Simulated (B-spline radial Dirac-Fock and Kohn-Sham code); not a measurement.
X-ray scattering factor of U⁶¹⁺

System: uranium as U⁶¹⁺, [Ar] 3d10 4s2 4p1.

Level of theory: Dirac-Fock densities; a radial atomic solver. f₀ is the Fourier transform of the spherical electron density, S the Waller-Hartree incoherent function, and s = sin θ/λ. The electron scattering factor follows from the Mott-Bethe formula f_e = 0.023934 Å⁻¹·(Z − f₀)/s².

```csv
s (Å⁻¹),f₀,S,f_e (Å)
0,31.000,0.000,–
0.07,30.974,0.029,298.081
0.08,30.966,0.038,228.248
0.1,30.947,0.059,146.124
0.11,30.936,0.071,120.786
0.14,30.896,0.114,74.615
0.16,30.864,0.149,57.157
0.19,30.809,0.210,40.569
0.23,30.721,0.305,27.725
0.28,30.588,0.449,18.748
0.33,30.431,0.617,13.532
0.4,30.171,0.891,9.249
0.48,29.819,1.253,6.459
0.57,29.359,1.714,4.614
0.68,28.714,2.337,3.276
0.81,27.851,3.132,2.340
0.97,26.670,4.153,1.662
1.17,25.071,5.436,1.170
1.39,23.238,6.805,0.852
1.67,20.919,8.453,0.610
1.99,18.420,10.215,0.445
2.38,15.702,12.198,0.322
2.85,12.942,14.332,0.233
```

f₀ starts at the number of electrons, 31, and has fallen to half at s ≈ 2.41 Å⁻¹. The sum of ⟨r²⟩ over the electrons is 0.7217 bohr². For an ion f_e diverges as s goes to zero, because of the net charge.

Values without a named source are computed, but for edge energies of neutral atoms, which are taken from tables.
